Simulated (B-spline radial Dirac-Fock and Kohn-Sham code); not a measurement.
Compton profile of Bk⁵⁵⁺

System: Bk⁵⁵⁺, [Kr] 4d6.

The run's input, task.json:

```json
{"items": [{
  "Z": 97,
  "q": 55,
  "cfg": [[1, 0, 2], [2, 0, 2], [2, 1, 6], [3, 0, 2], [3, 1, 6], [3, 2, 10], [4, 0, 2], [4, 1, 6], [4, 2, 6]],
  "A": 247,
  "rrms": 5.8153,
  "do": ["scatter"],
  "s": [0.0, 0.05, 0.07, 0.08, 0.1, 0.13, 0.16, 0.2, 0.25, 0.32, 0.4, 0.49, 0.62, 0.77, 0.96, 1.2, 1.5, 1.88, 2.35, 2.93, 3.66, 4.57, 5.71],
  "pz": [0, 0.1, 0.2, 0.3, 0.4, 0.5, 0.6, 0.8, 1.0, 1.2, 1.4, 1.6, 1.8, 2.0, 2.5, 3.0, 4.0, 5.0, 7.0, 10.0, 15.0, 20.0, 30.0, 40.0, 60.0, 100.0],
  "hv_scatter": [1000, 8047.8, 17479.3, 20000, 50000, 100000, 200000, 1000000]
}]}
```

Run with: `python xray_run.py task.json out`

The computed values come from a radial B-spline solver: the impulse approximation on Dirac-Fock orbitals of the configuration average with a finite nucleus. pz is in atomic units of momentum; subshell profiles are per electron, for a selection of subshells; open shells are spread over both j values by their weights.

```
 pz   J total   J 2p1/2   J 3p1/2   J 4d3/2   J 4d5/2
  0     1.518    0.0117    0.0308    0.0463    0.0474
0.6     1.514    0.0117    0.0308    0.0463    0.0474
0.8     1.511    0.0117    0.0308    0.0463    0.0474
  1     1.507    0.0117    0.0308    0.0463    0.0474
1.2     1.502    0.0117    0.0308    0.0463    0.0474
1.4     1.496    0.0117    0.0308    0.0463    0.0474
1.6     1.490    0.0117    0.0308    0.0463    0.0474
1.8     1.482    0.0117    0.0308    0.0463    0.0474
  2     1.473    0.0117    0.0308    0.0463    0.0473
2.5     1.448    0.0117    0.0308    0.0463    0.0473
  3     1.416    0.0117    0.0307    0.0461    0.0472
  4     1.337    0.0117    0.0305    0.0456    0.0465
  5     1.238    0.0117    0.0301    0.0440    0.0448
  7     1.012    0.0117    0.0285    0.0369    0.0370
 10    0.7167    0.0116    0.0239    0.0199    0.0190
 15    0.4450    0.0112    0.0134   0.00410   0.00390
 20    0.2923    0.0104   0.00556   0.00272   0.00289
 30    0.1312   0.00792   0.00125   0.00161   0.00153
 40   0.06587   0.00530   0.00113  0.000523  0.000452
 60   0.02224   0.00201  0.000614  5.14e-05  3.79e-05
100  0.005452  0.000317  9.98e-05  1.41e-06    < 1e-6
```

J(0) = 1.518. The 4p3/2 subshell gives the largest part, 17 %.

Mean momentum ⟨p⟩ by subshell (a.u.): 1s1/2 124, 2s1/2 43.9, 2p1/2 56.7, 2p3/2 44.0, 3s1/2 21.9, 3p1/2 25.9, 3p3/2 22.2, 3d3/2 26.6, 3d5/2 25.5, 4s1/2 13.0, 4p1/2 14.6, 4p3/2 13.3, 4d3/2 15.0, 4d5/2 14.6.
